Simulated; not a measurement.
All-electron atom: Kr+ in [Ar] 3d10 4s2 4p5.

Calculated with a radial shooting solver on a logarithmic mesh with Libxc functionals: Dirac Kohn-Sham, LDA (Slater exchange, Perdew-Wang correlation), spin-unpolarised, spherical densities, finite nucleus; open shells fill j = l - 1/2 first; Fermi nuclear charge, rms radius 4.1884 fm.

Energy parts (Ry):
part                        energy
total                  -5573.02301
kinetic                 5721.16513
electron-nucleus      -13443.53793
Hartree                 2334.85303
exchange-correlation    -185.50323

Orbitals (lengths in bohr, moments of r in powers of bohr; <r^-3> diverges for s and p1/2; r(max) is where P^2 peaks):
| orbital | occ. | eigenvalue (Ry) | <r^-3> | r(max) | <r^2> | <r^4> |
|---|---|---|---|---|---|---|
| 1s1/2 | 2 | -1039.437 | - | 0.02711 | 0.002324 | 0.00001392 |
| 2s1/2 | 2 | -137.6484 | - | 0.1546 | 0.03976 | 0.002736 |
| 2p1/2 | 2 | -124.5916 | - | 0.1211 | 0.03044 | 0.001868 |
| 2p3/2 | 4 | -120.6427 | 1426 | 0.1245 | 0.03187 | 0.002029 |
| 3s1/2 | 2 | -20.19659 | - | 0.4676 | 0.3247 | 0.1671 |
| 3p1/2 | 2 | -15.58440 | - | 0.4575 | 0.3342 | 0.1884 |
| 3p3/2 | 4 | -15.00180 | 212.3 | 0.4663 | 0.3474 | 0.2034 |
| 3d3/2 | 4 | -6.92900 | 27.65 | 0.4084 | 0.3778 | 0.3037 |
| 3d5/2 | 6 | -6.83304 | 26.69 | 0.4111 | 0.3831 | 0.3122 |
| 4s1/2 | 2 | -2.50710 | - | 1.324 | 2.690 | 11.44 |
| 4p1/2 | 2 | -1.48205 | - | 1.493 | 3.763 | 23.87 |
| 4p3/2 | 3 | -1.42806 | 19.71 | 1.524 | 3.923 | 25.94 |
| 5s1/2 | 0 | -0.42585 | - | 3.843 | 21.97 | 743.4 |
| 4d3/2 | 0 | -0.27420 | 0.5883 | 2.782 | 17.20 | 606.3 |
| 4d5/2 | 0 | -0.27227 | 0.5667 | 2.802 | 17.41 | 620.9 |

The highest occupied level is 4p3/2 at -19.430 eV. For comparison, the ionisation energy in NIST's Atomic Spectra Database is 24.360 eV (measured). In exact Kohn-Sham theory the highest level is minus the ionisation energy, but local and semilocal functionals leave it too shallow, through self-interaction and a potential that decays too fast; potentials with the right tail come closer. The density falls to 0.001 e/bohr^3 at r = 3.73 bohr.

Beside tabulated values, note that spin-unpolarised runs miss the spin-polarisation part of the exchange energy of open shells.

The calculation behind this took 0.1 s of wall time on one thread (processor not recorded).
